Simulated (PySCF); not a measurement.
C$_{4}$H$_{11}$BO, singlet, at a GFN2-xTB geometry.

PySCF was given this input:
```python
from pyscf import gto, scf, solvent

mol = gto.M(
    atom='''
B     0.24907311    0.18652061    0.29945108
C     0.51533414    1.59577966    0.98336137
H     1.29932840    1.54043026    1.73274931
H    -0.38249355    1.97487358    1.46587421
H     0.80789007    2.34120350    0.24757625
C    -0.85685568   -0.01715950   -0.84238261
C    -1.65087982    1.22463662   -1.24481803
H    -1.56286402   -0.79002525   -0.51969050
H    -0.37330441   -0.42394892   -1.73714513
H    -0.98623378    1.99783083   -1.62203779
H    -2.18937328    1.62757540   -0.39068483
H    -2.37477369    0.98798943   -2.02328305
O     1.00914139   -0.82599734    0.73765029
C     0.93701126   -2.14905557    0.26934258
H     1.15585706   -2.19814145   -0.80078071
H     1.67671236   -2.73626202    0.81552816
H    -0.05690120   -2.57135696    0.44041657
''',
    basis='6-31g',
    verbose=4,
)

mf = scf.RHF(mol)
mf = mf.PCM()
mf.with_solvent.method = 'IEF-PCM'
mf.with_solvent.eps = 19.264
mf.with_solvent.lebedev_order = 41
mf.kernel()
```

Task: Estimate the Mulliken (on the basis functions themselves) charges in atom order that HF/6-31G, IEF-PCM(2-propanol) in PySCF returns for this input.

Result: B1 0.97, C2 -0.78, H3 0.15, H4 0.16, H5 0.16, C6 -0.62, C7 -0.45, H8 0.17, H9 0.17, H10 0.15, H11 0.15, H12 0.15, O13 -0.77, C14 -0.14, H15 0.17, H16 0.18, H17 0.17

Task: Predict the number of basis functions from HF/6-31G, IEF-PCM(2-propanol).

Result: 76

Task: What is the computed HOMO energy (HF/6-31G, IEF-PCM(2-propanol))?

Result: -10.97 eV

Task: What is the computed dipole moment (HF/6-31G, IEF-PCM(2-propanol))?

Result: 2.37 D

Task: Estimate the total energy that HF/6-31G, IEF-PCM(2-propanol) returns for this input.

Result: -257.3770 Eh

Task: Roughly what does it cost on one core?

Result: roughly 50 core-seconds.
